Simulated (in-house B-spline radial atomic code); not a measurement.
Radial electron density of Lr IX (Lr8+), [Rn] 5f9. Method: scalar-relativistic (X2C) B97-1, spin-polarised, spherical fractional occupations, Fermi nucleus of rms radius 5.94651 fm. Calculated with a radial B-spline atomic code at the basis-set limit.

Caution: exact exchange at fractional occupations of open shells leaves self-interaction of up to several eV.

One-electron X2C: radii and densities carry no picture-change correction, so inner-shell <1/r> comes out high (for 1s by about 2 % at Z = 33, 5 % at 54, 10 % at 75, 30 % at 118) and <r> low.

Columns: r (bohr), 4πr²n(r) (electrons per bohr), bar.

```
0.000194    13.42 ###
0.000241    17.23 ####
0.000298    21.77 #####
0.000369    27.29 ######
0.000457    33.97 #######
0.000567    42.03 #########
0.000702    51.52 ###########
 0.00087    62.68 #############
 0.00108    75.66 ################
 0.00133    89.73 ###################
 0.00165    105.6 ######################
 0.00205    122.5 ##########################
 0.00254    138.9 #############################
 0.00314    153.7 ################################
 0.00389    165.4 ###################################
 0.00482    171.8 ####################################
 0.00598    171.6 ####################################
  0.0074    164.3 ##################################
 0.00917    151.9 ################################
  0.0114      139 #############################
  0.0141    133.3 ############################
  0.0174    140.8 ##############################
  0.0216    163.5 ##################################
  0.0268    192.5 ########################################
  0.0332    209.9 ############################################
  0.0411    202.7 ##########################################
  0.0509    177.7 #####################################
   0.063    163.9 ##################################
  0.0781    181.1 ######################################
  0.0968      205 ###########################################
    0.12    191.1 ########################################
   0.148      149 ###############################
   0.184    134.5 ############################
   0.228    153.4 ################################
   0.282    142.8 ##############################
    0.35    92.97 ###################
   0.433     60.7 #############
   0.537    56.99 ############
   0.665    50.28 ###########
   0.824    35.23 #######
    1.02    23.21 #####
    1.26    14.45 ###
    1.57    6.566 #
    1.94    1.935 
     2.4   0.3177 
    2.98    0.024 
    3.69 0.0007559 
    4.57 7.658e-06
```

On this grid the curve has 4 maxima, near 0.00482, 0.0332, 0.0968, 0.228 bohr.

The 5f down radial function P(r) = rR(r), positive near the nucleus:

```json
{"r (bohr)": "0.0174", "P": "0.00237"}
{"r (bohr)": "0.0268", "P": "0.009938"}
{"r (bohr)": "0.0411", "P": "0.03725"}
{"r (bohr)": "0.063", "P": "0.1202"}
{"r (bohr)": "0.0968", "P": "0.312"}
{"r (bohr)": "0.148", "P": "0.5749"}
{"r (bohr)": "0.228", "P": "0.6027"}
{"r (bohr)": "0.35", "P": "-0.006595"}
{"r (bohr)": "0.537", "P": "-0.9136"}
{"r (bohr)": "0.824", "P": "-1.155"}
{"r (bohr)": "1.26", "P": "-0.6796"}
{"r (bohr)": "1.94", "P": "-0.1871"}
{"r (bohr)": "2.98", "P": "-0.01787"}
```

The run behind this needed 0.66 s on one thread (processor not recorded).
